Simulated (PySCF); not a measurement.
HOMO–LUMO gap of the Kohn–Sham levels of molecules with a metal or metalloid centre, at PBE and at PBE0.

Values in eV, from PySCF. Where two bases are given, the first is that of PBE. PBE0 is a level with its own limits.

```
system                                               basis   PBE  PBE0  PBE − PBE0
-----------------------------------------------  ---------  ----  ----  ----------
In(H)(I)2 singlet                                def2-TZVP  3.54  5.42       -1.89
In(OAc)(OMe)2 singlet                             def2-SVP  3.19  5.73       -2.53
Te(NMe2)(GeH3) singlet                           def2-TZVP  2.88  4.86       -1.98
[CH3][Al]([CH3])[Ge]([Cl])([Cl])[Cl] singlet     def2-TZVP  3.77  5.64       -1.87
N[SiH2][SiH2][SiH2]F singlet                     def2-TZVP  4.63  6.73       -2.10
Sn(H)2(OEt)(NH2) singlet                         def2-TZVP  4.83  7.22       -2.39
F[SiH2]c1cc[c]([Ge]([Cl])([Cl])[Cl])cc1 singlet   def2-SVP  4.71  6.53       -1.82
Si(Vi)(NH2)3 singlet                             def2-TZVP  4.39  6.82       -2.43
B(H)2(Me)(py) singlet                             def2-SVP  3.17  5.17       -2.01
F[SiH2][SiH2]F singlet                           def2-TZVP  5.31  7.45       -2.14
Sn(OH)(SeH)3 singlet                             def2-TZVP  3.00  4.94       -1.93
Ge(OH)(OMe)(NH2)2 singlet                        def2-TZVP  5.36  7.81       -2.45
N[SiH2]S[Si](O)(O)O singlet                      def2-TZVP  5.51  7.60       -2.08
Ba(Cl)2 singlet                                  def2-TZVP  3.73  5.59       -1.85
Ge(F)(NH2)3 singlet                              def2-TZVP  5.69  8.12       -2.43
Sn(Cl)(Br)2(OH) singlet                          def2-TZVP  3.63  5.79       -2.16
Si(F)(Br)2(Et) singlet                           def2-TZVP  6.13  8.36       -2.23
Sn(OH)2(OEt)2 singlet                             def2-SVP  4.07  6.68       -2.62
Se(SiH3)(GeH3) singlet                           def2-TZVP  4.56  6.54       -1.98
F[SiH2]CC[Si](Cl)(Cl)Cl singlet                  def2-TZVP  6.20  8.45       -2.25
CB(C)[SiH2][Si](Cl)(Cl)Cl singlet                def2-TZVP  3.89  5.93       -2.04
Ga(Vi)(OH)(OMe) singlet                          def2-TZVP  4.16  6.60       -2.45
Ge(H)2(OMe)(OEt) singlet                         def2-TZVP  5.81  8.17       -2.36
F[SiH](F)CC[Si](Cl)(Cl)Cl singlet                def2-TZVP  6.29  8.60       -2.31
```

The mean difference from PBE0 is -2.18 eV (median -2.15) and the mean absolute one 2.18 eV (median 2.15); PBE lies above in 0 and below in 24 of 24 cases. It is closest for F[SiH2]c1cc[c]([Ge]([Cl])([Cl])[Cl])cc1 singlet (-1.82), Ba(Cl)2 singlet (-1.85), [CH3][Al]([CH3])[Ge]([Cl])([Cl])[Cl] singlet (-1.87) and furthest off for Sn(OH)2(OEt)2 singlet (-2.62), In(OAc)(OMe)2 singlet (-2.53), Ge(OH)(OMe)(NH2)2 singlet (-2.45).
